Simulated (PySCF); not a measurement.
Consider dimethylphenylphosphine, `CP(C)c1ccccc1` (C8H11P). Coordinates in Å; atoms count from 1 in this order:
```
C    -1.8899   -1.7189    0.8525
P    -1.1544   -0.2371    1.6809
C    -2.2862    1.0657    1.0149
C     0.3388    0.0320    0.6418
C     1.1363   -1.0506    0.2405
C     2.3141   -0.8473   -0.4752
C     2.7264    0.4440   -0.8000
C     1.9497    1.5296   -0.3992
C     0.7711    1.3260    0.3157
H    -2.9102   -1.8569    1.2414
H    -1.3204   -2.6225    1.1128
H    -1.9291   -1.6196   -0.2436
H    -1.9862    2.0573    1.3830
H    -3.2972    0.8693    1.4029
H    -2.3170    1.0821   -0.0859
H     0.8372   -2.0725    0.4858
H     2.9142   -1.7075   -0.7823
H     3.6498    0.6034   -1.3614
H     2.2621    2.5475   -0.6457
H     0.1820    2.1943    0.6199
```

Computed at ωB97X-D3(BJ)/ma-def2-SVP // PBE0-D3(BJ)/def2-SVP with PySCF (density fitting, grid level 2). Thermal corrections: GFN2-xTB frequencies, unscaled, ideal gas at 298.15 K and 1 bar, quasi-RRHO entropy. These were taken at the GFN2-xTB minima.

(1) What are the vertical and the adiabatic ionisation energy for forming the radical cation?

(2) Where does the unpaired spin of the relaxed radical cation sit?

(3) What oxidation potential follows in dichloromethane (IEF-PCM), on the absolute scale?

(4) How far is −ε(HOMO) from the vertical value by ΔSCF?

Results:

(1) 8.15 eV vertical and 7.48 eV adiabatic, the latter with zero-point energy.

(2) P2 (phosphorus) 0.72, C7 (aromatic carbon) 0.14, C5 (aromatic carbon) 0.11, C9 (aromatic carbon) 0.11 (intrinsic atomic orbital populations).

(3) In the gas phase ΔG of oxidation is 7.460 eV, and solvation is -17.6 kJ/mol for the parent and -193.4 kJ/mol for the product, so the absolute potential is 5.64 V. The solvent is electrostatics only, on gas-phase structures; the absolute scale refers to an electron at rest in vacuum.

(4) −ε(HOMO) = 8.42 eV, which is 0.27 eV above the ΔSCF value.

Caveats: ma-def2-SVP is a small basis, whose errors can reach tens of kJ/mol.

Timing: the PySCF run behind this (20 atoms in its input) took 9.1 min on one thread of Arm Neoverse V1, with a peak memory of 1.3 GiB. The host was shared with other jobs, which can slow a run.
